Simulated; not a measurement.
C2H3AlCl, SMILES `C=[CH][Al-][Cl]` (excited triplet) (charge -1, multiplicity 3). This triplet is an excited state, 1.24 eV above the relaxed singlet at the level frozen-core SC-NEVPT2@CASSCF(2e,2o)/aug-cc-pVTZ.

Cartesian coordinates (Å):
SMILES: [CH](=C)[Al-][Cl]
```xyz
7

C     -0.8702     0.6014    -0.0041
C     -0.3149    -0.6281    -0.1380
Al     1.5023    -1.1948     0.2266
Cl     2.8764     0.3808     0.9681
H     -1.9153     0.8015    -0.2431
H     -0.2940     1.4528     0.3509
H     -0.9844    -1.4137    -0.5032
```
Charge -1, spin multiplicity 3.

**Question.** Give the natural occupations of the active orbitals, the CASSCF energy and the corrected energy for frozen-core SC-NEVPT2@CASSCF(6e,6o)/aug-cc-pVTZ // PBE0-D3(BJ)/def2-TZVPD run with an electronic-structure code.

**Answer.** 
```yaml
natural_occupations: 1.98, 1.93, 1.00, 1.00, 0.07, 0.02
CASSCF energy: -779.0349 Ha
corrected_energy: -779.5553 Ha
```
